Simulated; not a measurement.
`[CH3][Sc]([F])[F]` + `C=C(C)F` → `[F][Sc]([F])[F]` + isobutene at 500 K and 1 bar (formal exchange of groups at the Sc–C bond).

Calculated with an electronic-structure code (gas phase, PBE0-D4/def2-TZVP geometries, no zero-point term in ΔE). CBS: MP2 limit from def2 TZ/QZ plus the TZ coupled-cluster correction, frozen cores. This one scheme is used for every species. For Sc outer-core shells are correlated without core-valence functions, which leaves a few kJ/mol of doubt a bond. Scalar relativity is left out up to krypton.

```json
{"species": "`[CH3][Sc]([F])[F]`", "CCSD(T)/CBS energy (Eh)": "-999.78512", "H − E (kJ/mol)": "138.5", "S (J/(mol·K))": "411.5"}
{"species": "`C=C(C)F`", "CCSD(T)/CBS energy (Eh)": "-216.93493", "H − E (kJ/mol)": "222.3", "S (J/(mol·K))": "328.8"}
{"species": "`[F][Sc]([F])[F]`", "CCSD(T)/CBS energy (Eh)": "-1059.81008", "H − E (kJ/mol)": "45.7", "S (J/(mol·K))": "337.5"}
{"species": "`C=C(C)C`", "CCSD(T)/CBS energy (Eh)": "-157.01236", "H − E (kJ/mol)": "321.4", "S (J/(mol·K))": "344.6"}
```

H − E and S are ideal-gas, rigid-rotor, harmonic terms from PBE0-D4/def2-TZVP, for one conformer and one mirror image of each species. 1 Eh = 2625.50 kJ/mol, R = 8.31446 J/(mol·K).

**Question.** By hand: ΔE, ΔH, ΔS and ΔG.

**Answer.** ΔE = (-1059.81008) + (-157.01236) − (-999.78512) − (-216.93493) = -0.10239 Eh = -268.8 kJ/mol. Δ(H − E) = 45.7 + 321.4 − 138.5 − 222.3 = 6.3, so ΔH = -262.5 kJ/mol. ΔS = 337.5 + 344.6 − 411.5 − 328.8 = -58.2 J/(mol·K). ΔG = -262.5 − 500 × (-58.2)/1000 = -233.4 kJ/mol.

**Question.** By hand: the equilibrium constant, and the temperature at which ΔG would vanish if ΔH and ΔS stayed fixed.

**Answer.** log₁₀ K = −ΔG/(RT ln 10) = 24.4. ΔG = 0 at ΔH/ΔS = 4510 K, far beyond where these terms or the molecules hold.

ΔH outweighs TΔS. A doubt of 5 kJ/mol in ΔE shifts log₁₀ K by 0.5 here. Other conformers and mirror images would add mixing entropy, several J/(mol·K) or more a flexible species. Modes under 60 cm⁻¹, often nearly free rotors, make the harmonic entropy too high. These are equilibria of isolated gas molecules and say nothing of rates. Largest T1 diagnostic: 0.017 (customary marks: 0.02 for closed shells, 0.045 for open ones).

Wall-clock times of runs on species here (4 to 12 atoms): PBE0-D4/def2-TZVP relaxation (4 runs), 11 to 21 s each; PBE0-D4/def2-TZVP vibrational analysis (4 runs), 38 to 95 s each. They ran on 2 to 4 threads of Arm Neoverse V1 or Arm Neoverse V2 (where recorded). Some hosts were shared with other jobs. The program was a development build.
